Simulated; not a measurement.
All-electron atom: the osmium ion Os2+ in [Xe] 4f14 5d6. Calculated with a radial shooting solver on a logarithmic mesh with Libxc functionals: scalar-relativistic Kohn-Sham, LDA (Slater exchange, VWN5 correlation), spin-polarised, spherical densities, finite nucleus; open shells are filled with parallel spins first (spin-orbit coupling, left out, can overturn this in heavy ions); Fermi nuclear charge, rms radius 5.4126 fm.

Radial electron density D(r) = 4 pi r^2 rho(r):

r (bohr)  D(r) (e/bohr)  spin D(r)
0.001632          17.77  -0.000164
0.002194          26.69  -0.000243
0.002973          39.28  -0.000353
0.003998          54.94  -0.000487
0.005418          73.35  -0.000640
0.007284          90.50  -0.000785
0.009872          102.3  -0.000923
0.01327           103.9   -0.00107
0.01799           96.80   -0.00122
0.02418           92.91  -0.000540
0.03278           106.5    0.00532
0.04407           132.0     0.0284
0.05972           139.4     0.0915
0.08029           117.9      0.193
0.1088            111.3      0.258
0.1463            129.2      0.149
0.1983            106.2    -0.0263
0.2666            69.43      0.159
0.3613            78.83      0.505
0.4896            70.09      0.194
0.6583            36.58     0.0291
0.8922            20.59       1.30
1.2               13.96       2.73
1.626             6.843       2.58
2.186             2.482       1.36
2.962            0.6126      0.378
3.983           0.08601     0.0510
5.397          0.004438    0.00229

D(r) has 4 maxima, at r = 0.0120, 0.0547, 0.152, 0.401 bohr, and minima at 0.0231, 0.0981, 0.284 bohr, inside which lie 1.90, 11.02, 30.02 electrons.

Run time: the run behind this needed 0.29 s of wall time on one thread of Arm Neoverse V2. The host was shared, so the time is rough.
